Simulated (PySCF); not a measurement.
An unknown gives this computed stick spectrum. Level of theory: TDDFT CAM-B3LYP/def2-SVPD, vertical, gas phase, core orbitals frozen in the response (PySCF). Geometries: GFN2-xTB, one conformer each.

```
state  ν̃ (cm⁻¹)       f  main configurations (H = HOMO, L = LUMO)
   S1      23410  0.0011                                 H→L (94%)
   S2      36890  0.0013      H-4→L (44%), H-3→L (24%), H-2→L (9%)
   S3      47680   0.112                               H-1→L (85%)
   S4      52050  0.0008     H-2→L (35%), H→L+4 (19%), H→L+2 (17%)
   S5      52890  0.0033     H-4→L (33%), H-2→L (30%), H→L+2 (13%)
   S6      54010   0.011     H-3→L (63%), H-2→L (19%), H-4→L (12%)
   S7      58370   0.033     H→L+2 (33%), H→L+1 (23%), H→L+4 (22%)
   S8      62450  0.0059    H-5→L (27%), H-8→L (24%), H-10→L (18%)
```

Orbital energies (eV): HOMO-3 -10.68, HOMO-2 -10.37, HOMO-1 -10.30, HOMO -8.77, LUMO -1.41, LUMO+1 1.13, LUMO+2 1.43.

Question: Which candidate is it? All have the formula C5H10O2Si.
A. `C[SiH](C)/C=C/C(=O)O`
B. `C=CCCC(=O)O[SiH3]`
C. `C[SiH](CC(C=O)=O)C`
D. `O=C[C@H]1COCC[SiH2]1`
E. `C=C[C@]1(O)C[Si@@H](O)C1`

Answer: C. Its S1, at 2.90 eV, is the lowest among the candidates; the nearest of the others has S1 at 4.18 eV. S1 is HOMO→LUMO (94%). Löwdin shares by element: HOMO oxygen 58%, carbon 23% or more (atoms not listed hold the other 20%); LUMO carbon 44% or more, oxygen 44%. At the same level the other candidates give, for their lowest levels:
- `C[SiH](C)/C=C/C(=O)O`: 4.94 eV (f 0.000); 6.05 eV (f 0.516); 6.14 eV (f 0.007); 7.20 eV (f 0.063); 7.24 eV (f 0.017); T1 3.74 eV; HOMO -9.44, LUMO -0.58 eV
- `C=C[C@]1(O)C[Si@@H](O)C1`: 6.89 eV (f 0.025); 6.95 eV (f 0.111); 7.12 eV (f 0.012); 7.16 eV (f 0.391); 7.30 eV (f 0.056); T1 4.49 eV; HOMO -8.71, LUMO 0.98 eV
- `C=CCCC(=O)O[SiH3]`: 5.83 eV (f 0.002); 7.13 eV (f 0.001); 7.39 eV (f 0.245); 7.53 eV (f 0.115); 7.75 eV (f 0.034); T1 4.49 eV; HOMO -9.01, LUMO 0.96 eV
- `O=C[C@H]1COCC[SiH2]1`: 4.18 eV (f 0.001); 6.53 eV (f 0.048); 6.97 eV (f 0.063); 7.17 eV (f 0.003); 7.39 eV (f 0.020); T1 3.61 eV; HOMO -8.66, LUMO 0.22 eV

Conformer computed: `[CH3:1][SiH:2]([CH3:3])[CH2:4][C:5](=[O:6])[CH:7]=[O:8]`: C1–Si2–C4–C5 -77°, Si2–C4–C5–O6 90°, C4–C5–C7–O8 22°.
Triplets come from the Tamm–Dancoff approximation.

Cost: 5 timed runs behind this (TDDFT CAM-B3LYP/def2-SVPD; inputs of 18 atoms) needed 77 s to 3.3 min of wall time each (median 2.7 min), on one thread of various Arm Neoverse and Intel Xeon processors. The hosts were shared with other jobs.
